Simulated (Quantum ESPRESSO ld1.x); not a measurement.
All-electron atom: Ra in [Rn] 5f1 7p1 (not the ground configuration). All-electron calculation, Dirac Kohn-Sham, LDA (Slater exchange, Perdew-Zunger correlation), spin-unpolarised, spherical densities, point nucleus; open shells fill j = l - 1/2 first. Program: ld1.x of Quantum ESPRESSO 7.5.

Normalised radial functions P(r) = r R(r) (large component), r in bohr:

```
   r/bohr * 7p1/2, o 5f7/2 (the largest magnitude, 0.483, reaches the edge; | marks zero, & curves that meet)
 0.002426                             &
 0.003478                             &
 0.004985                             o*
 0.007202                             o*
  0.01032                             o*
   0.0148                             o *
  0.02121                             o *
  0.03064                             o  *
  0.04392                             o*
  0.06295                            *o
  0.09024                          *  |o
   0.1304                          *  | o
   0.1869                             | * o
   0.2678                             |   o*
   0.3839                             *  o
   0.5547                      *    o |
   0.7951                       o *   |
     1.14                   o         |        *
    1.633                   o         |           *
    2.341                   o        *|
    3.383          *         o        |
    4.848  *                o         |
    6.949         *        o          |
    9.961                 o   *       |
    14.39                o          * |
    20.63                   o         *
    29.57                         o   *
    42.38                            o*
```

7p1/2: eigenvalue -3.093 eV, 5 radial nodes at r = 0.0564, 0.166, 0.389, 0.889, 2.30 bohr, <r> = 5.61 bohr, 90 % of the charge inside 8.20 bohr. 5f7/2 (empty): eigenvalue -0.258 eV, 1 radial node at r = 0.493 bohr, <r> = 13.6 bohr, 90 % of the charge inside 23.0 bohr.

The run behind this took 0.9 s on one thread (processor not recorded).
